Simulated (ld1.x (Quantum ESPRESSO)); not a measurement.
# Building the PAW potential for Mg (Z = 12) (LDA (PZ), scalar-relativistic).

```
Element                 : Mg
Generator               : ld1.x (Quantum ESPRESSO) 7.5
Type                    : PAW
Functional              : LDA (PZ)
Relativity              : scalar-relativistic
Frozen core             : [He]
Valence charge          : 10
Reference configuration : 2s2 2p6 3s1.5 3p0 (charge +0.5)
Partial waves           : 2s (bound): rcut 0.95, rcutus 1.15 bohr; 3s (bound): rcut 0.95, rcutus 1.15 bohr; 2p (bound): rcut 1.10, rcutus 1.45 bohr; 3p (bound, empty): rcut 1.10, rcutus 1.45 bohr
Local potential         : all-electron potential smoothed inside 0.90 bohr (lloc = -2)
Core correction         : Bessel-smoothed model core inside 0.55 bohr
Augmentation charge     : BG, radius 0.85 bohr
```

All-electron outer shells of the reference configuration (LDA (PZ), scalar-relativistic, ld1.x):

| shell | level (eV) | outermost node (bohr) | outermost maximum (bohr) |
| --- | --- | --- | --- |
| 2s | -83.57 | 0.18 | 0.55 |
| 2p | -50.99 | – | 0.48 |
| 3s | -8.03 | 0.90 | 2.44 |
| 3p | -4.12 | 0.95 | 3.13 |

(1) Estimate the cutoffs (Ry, on a coarse ladder) from which the occupation-weighted sum of valence levels, in a spherical-Bessel basis at the reference potential, stays within 10 and 1 mRy of its value at 400 Ry.

(2) Does the potential have ghost states?

(3) Is the overlap operator S = 1 + Σ q|β⟩⟨β| positive definite (Bessel basis up to 400 Ry)?

(4) Which valence shell sets the plane-wave cutoff?

Results:

(1) 50 Ry and 80 Ry.

(2) No extra level below or beside the all-electron valence levels (s, p, d, f tested).

(3) Yes: its lowest eigenvalue is 0.13 (p channel).

(4) 3s: its level needs 70 Ry to come within 1 mRy, against 45 Ry for 2s.

Its largest configuration-test error is -0.1 meV (2s2 2p6 3s0 3p0). Test run stopped at test 4 of 9 (negative rho).

The run behind this took 0.78 s of wall time on one thread (processor not recorded).
